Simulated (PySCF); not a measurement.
Here is a job for PySCF.
```python
from pyscf import gto, scf, mcscf
import numpy

mol = gto.M(
    atom='''
C     0.06015742    0.70059241   -0.00131411
N     0.03966195   -0.75172453    0.00299697
H    -0.93451955    1.16943137   -0.01795391
H    -0.46398692   -1.09295311    0.81518120
H    -0.43905591   -1.09816464   -0.82195807
H     1.32227050    1.52216483    2.13619319
H     0.61294631    1.03728935   -0.87767727
''',
    basis='sto-3g',
    verbose=4,
)

mf = scf.RHF(mol)
mf.kernel()
mc = mcscf.CASSCF(mf, 8, 10)
mc.fix_spin_(ss=0.0)
mc.kernel()
occ = numpy.linalg.eigvalsh(mc.fcisolver.make_rdm1(mc.ci, mc.ncas, mc.nelecas))[::-1]
ss = mc.fcisolver.spin_square(mc.ci, mc.ncas, mc.nelecas)[0]
print('natural occupations', occ.round(4), ' <S^2>', round(ss, 4))
```

**Question.** Estimate the nuclear repulsion energy that CASSCF(10,8)/STO-3G run with PySCF returns for this input.

**Answer.** 39.4051 Eh

**Question.** Predict the SCF-reference dipole moment from CASSCF(10,8)/STO-3G.

**Answer.** 2.29 D

**Question.** Predict the natural occupations of the active orbitals from CASSCF(10,8)/STO-3G.

**Answer.** 2.00, 2.00, 1.98, 1.98, 1.30, 0.70, 0.02, 0.02

**Question.** What SCF-reference Mulliken (on the basis functions themselves) charges in atom order does CASSCF(10,8)/STO-3G give?

**Answer.** C1 0.02, N2 -0.40, H3 0.05, H4 0.17, H5 0.17, H6 -0.07, H7 0.06

**Question.** What SCF-reference HOMO-LUMO gap does CASSCF(10,8)/STO-3G give?

**Answer.** 8.00 eV

**Question.** Give the SCF-reference HOMO energy at the level CASSCF(10,8)/STO-3G.

**Answer.** -5.30 eV
